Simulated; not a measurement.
The aim was a calculation of ammonia (H$_{3}$N), singlet, geometry from GFN2-xTB with PBE/6-31G.

Input for the program:
Input:
```yaml
crystal:
  periodic: [false, false, false]
  atoms:
    - {symbol: N, position_ang: [-0.00167923, 0.00415984, 0.20791496]}
    - {symbol: H, position_ang: [0.03000233, 1.77344330, -0.52060044]}
    - {symbol: H, position_ang: [1.53538403, -0.92361736, -0.45448098]}
    - {symbol: H, position_ang: [-1.55363176, -0.87894482, -0.48032327]}
basis:
  gaussian:
    orbitals: 6-31G
hamiltonian:
  xc: pbe
```

What the program printed (banner, timings and long lists left out):

```
Functional definition: PBE
228 factors; integrals over basis functions are off by at most 1.9e-4 eV
mean field evaluation 1: about -1516.1896 eV, gradient 6.2e1 eV
mean field evaluation 2: about -1461.8495 eV, gradient 8.8e1 eV
mean field evaluation 4: about -1484.4769 eV, gradient 1.2e2 eV
mean field evaluation 8: about -1526.0835 eV, gradient 5.0e-2 eV
mean field -1526.08347466 eV, -56.0825332773 hartree, gradient 1.4e-5 eV, S^2 0.000000; 0 other end points of the search recorded, 0 dependent functions left out
reference -1526.08349808 eV, -56.0825341381 hartree; 5, 5 occupied and 10, 10 virtual orbitals, 228 factors
Total energy: -1526.08349808 eV, -56.0825341381 hartree
```

What went wrong, and how is it mended?

Coordinates in bohr were typed under position_ang. The run ends without an error, but with the wrong result: -56.08253 Eh against -56.45201 Eh for the correct input (231.9 kcal/mol). Mend: convert them to ångström.
Input:
```diff
   atoms:
-    - {symbol: N, position_ang: [-0.00167923, 0.00415984, 0.20791496]}
-    - {symbol: H, position_ang: [0.03000233, 1.77344330, -0.52060044]}
-    - {symbol: H, position_ang: [1.53538403, -0.92361736, -0.45448098]}
-    - {symbol: H, position_ang: [-1.55363176, -0.87894482, -0.48032327]}
+    - {symbol: N, position_ang: [-0.00088861, 0.00220129, 0.11002386]}
+    - {symbol: H, position_ang: [0.01587655, 0.93846578, -0.27548989]}
+    - {symbol: H, position_ang: [0.81249024, -0.48875726, -0.24050098]}
+    - {symbol: H, position_ang: [-0.82214652, -0.46511757, -0.25417613]}
 basis:
```
